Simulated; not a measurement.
Two isomers of C4H15GeNSi: A = `CC(C)(C)[N]([SiH3])[GeH3]`, B = `CC[N]([GeH3])[SiH](C)C`.

Isolated molecules relaxed with PBE0-D4/def2-TZVP; ΔE leaves out vibrations. CCSD(T)/CBS is the MP2 limit (def2-TZVPP, def2-QZVPP) plus CCSD(T) − MP2 in def2-TZVPP, frozen cores. DFT in def2-TZVPP. B3LYP here is the variant with VWN-RPA as its local correlation; programs differ in this. For Ge outer-core shells are correlated without core-valence functions, which leaves a few kJ/mol of doubt a bond. Scalar relativity is left out up to krypton. One conformer a species, not always the lowest.

Which is lower in electronic energy at CCSD(T)/CBS, and by how much? (Estimate.)

Computed: B, by 76.7 kJ/mol.

Give E(B) − E(A) in kJ/mol with CCSD/def2-TZVPP, B3LYP, ωB97M-V, PBE0-D4, B2PLYP, PBE-D4, CCSD(T)/def2-SVP. (Best estimate.)

The program gave: CCSD/def2-TZVPP -78.2, B3LYP -96.8, ωB97M-V -81.9, PBE0-D4 -85.0, B2PLYP -88.0, PBE-D4 -85.6, CCSD(T)/def2-SVP -50.7. None reverses the order clearly.

Largest T1 diagnostic: 0.011.

At CCSD(T), def2-SVP lies +26.0 kJ/mol from the extrapolated value and def2-TZVPP +1.9 kJ/mol. The D4 term adds +10.1 kJ/mol with B3LYP and +5.1 kJ/mol with PBE0; it sums over pairs of atoms, weighted by their polarisabilities, and B3LYP, whose exchange is more repulsive, gets the larger term.

Wall-clock times of runs on species here (22 atoms): CCSD(T)/def2-SVP single point (2 runs), 2.5 to 12 s each; PBE0-D4/def2-TZVP relaxation (2 runs), 21 to 62 s each. They ran on one NVIDIA H100 GPU, with 4 to 5 threads of AMD EPYC 7R13. The hosts and some GPUs were shared, so the times are rough. The program was a development build.
